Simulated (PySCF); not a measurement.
Give a PBE0-D3(BJ)/def2-SVP geometry of `C[Si](C)(C)[CH]1=[CH2]->[Cu]<-12[O]C(=CC(=[O]->2)C(F)(F)F)C(F)(F)F`. (Singlet state.)

```xyz
33
C10H13CuF6O2Si angstrom
Cu    -0.152   -0.199   -1.248
O      1.501    0.185   -0.253
C      2.053    1.310   -0.250
C      3.284    1.375    0.665
F      4.219    0.535    0.229
F      2.947    1.011    1.901
F      3.818    2.593    0.725
C      1.689    2.460   -0.959
C      0.586    2.492   -1.825
C      0.290    3.806   -2.568
F      0.414    3.622   -3.880
F      1.112    4.793   -2.212
F     -0.956    4.198   -2.318
O     -0.221    1.576   -2.094
H      2.285    3.360   -0.836
C     -1.716   -1.401   -1.699
C     -0.893   -2.011   -0.766
Si    -1.136   -1.922    1.115
C     -2.348   -3.269    1.619
C     -1.842   -0.227    1.532
C      0.524   -2.164    1.948
H     -2.592   -0.813   -1.396
H     -1.678   -1.664   -2.763
H     -0.175   -2.751   -1.150
H     -2.514   -3.253    2.708
H     -3.322   -3.134    1.123
H     -1.966   -4.267    1.352
H     -1.137    0.577    1.265
H     -2.031   -0.152    2.615
H     -2.796   -0.034    1.017
H      0.965   -3.139    1.686
H      1.226   -1.375    1.638
H      0.418   -2.127    3.043
```

Any rigid rotation of these coordinates is as good. Atoms count from 1 in this order. The 5 C–C bonds span 1.386 Å (C16–C17) to 1.538 Å (C9–C10), a spread of 0.152 Å. O2 (oxygen bonded to C and Cu) is bent (angle 123.1°). Si18 (silicon bonded to 4 C) is tetrahedral (angles from 108.0° to 111.1°). All 6 C–F bonds measure 1.330 to 1.333 Å.

Bonds between heavy atoms (Å): Cu1–O2 1.967, Cu1–O14 1.967, Cu1–C16 2.024, Cu1–C17 2.016, O2–C3 1.253, C3–C4 1.536, C3–C8 1.399, C4–F5 1.330, C4–F6 1.332, C4–F7 1.332, C8–C9 1.403, C9–C10 1.538, C9–O14 1.250, C10–F11 1.330, C10–F12 1.333, C10–F13 1.330, C16–C17 1.386, C17–Si18 1.899, Si18–C19 1.881, Si18–C20 1.883, Si18–C21 1.872.

Computed with PySCF 2.14.0, PBE0-D3(BJ)/def2-SVP geometry optimisation, gas phase.

Point group: C1 (no symmetry element, even within 0.4 Å). Not checked by PBE0-D3(BJ)/def2-SVP frequencies. Torsions: O14–Cu1–O2–C3 5°, O2–Cu1–O14–C9 -5°, O2–Cu1–C16–C17 -1°, O2–Cu1–C17–C16 180°, Cu1–O2–C3–C4 177°.

Run on 2 threads of an Intel Xeon 6975P-C, shared host with 192 logical CPUs at a one-minute load of 34. That covers the optimisation of the geometry.
